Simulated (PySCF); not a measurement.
Molecule: SMILES CC=C=CC(F)(F)F, C5H5F3.

Geometry (Å), atoms numbered from 1 in this order:
```xyz
13

C    -2.254   -0.405    0.548
C    -1.157   -0.628   -0.445
C    -0.070    0.070   -0.501
C     1.034    0.757   -0.527
C     2.236    0.356    0.271
F     2.361    1.082    1.402
F     2.218   -0.929    0.651
F     3.378    0.542   -0.413
H    -3.189   -0.204    0.026
H    -2.390   -1.303    1.149
H    -2.022    0.429    1.204
H    -1.309   -1.428   -1.157
H     1.161    1.662   -1.103
```

Frames of a GFN2-xTB Langevin trajectory at 400 K; GIAO PBE0/pcSseg-1 shieldings in PySCF, gas phase, non-relativistic; equivalent atoms averaged within each frame.

Chemical shifts δ = σref − σ; 13C (σ = 186.93 ppm) and 1H (σ = 31.72 ppm) against TMS; CFCl3 for 19F (σ = 170.95 ppm), all at this level. The references are static minima.

**Question.** How do the shifts (ppm) fluctuate along the trajectory?

**Answer.** 
| time (fs) | C3 | C5 | C2 | C4 | C1 | F6/F7/F8 | H12 | H13 | H9/H10/H11 |
| --- | --- | --- | --- | --- | --- | --- | --- | --- | --- |
| optimised geometry | 219.1 | 132.9 | 100.4 | 91.2 | 17.1 | -74.4 | 5.90 | 5.51 | 1.95 |
| 250 | 205.2 | 136.1 | 91.7 | 84.2 | 17.8 | -59.5 | 5.77 | 5.26 | 2.95 |
| 425 | 234.2 | 131.3 | 101.5 | 97.8 | 22.1 | -73.1 | 5.82 | 6.77 | 2.75 |
| 625 | 223.4 | 131.7 | 109.6 | 98.7 | 19.3 | -72.8 | 7.10 | 5.07 | 2.50 |
| 800 | 211.0 | 130.3 | 89.4 | 91.1 | 12.8 | -72.5 | 5.91 | 5.98 | 1.83 |
| 1000 | 237.3 | 129.4 | 105.9 | 105.4 | 16.0 | -73.6 | 6.04 | 6.14 | 2.15 |
| mean of frames | 222.2 | 131.8 | 99.6 | 95.4 | 17.6 | -70.3 | 6.13 | 5.84 | 2.44 |
| standard deviation | 14.0 | 2.6 | 8.8 | 8.1 | 3.5 | 6.0 | 0.55 | 0.69 | 0.45 |

5 frames give an uncertainty of the mean of about the standard deviation over 2.2 at best, since frames this close in time may not be independent; classical motion lacks zero-point vibration, and the reference would need the same averaging.

Cost: 5 timed runs behind this (PBE0/pcSseg-1 NMR shielding; inputs of 13 atoms) needed 7.6 to 18 s of wall time each (median 7.7 s), on one thread of AMD EPYC 9R45 (where recorded). Some hosts were shared with other jobs, which can slow a run.
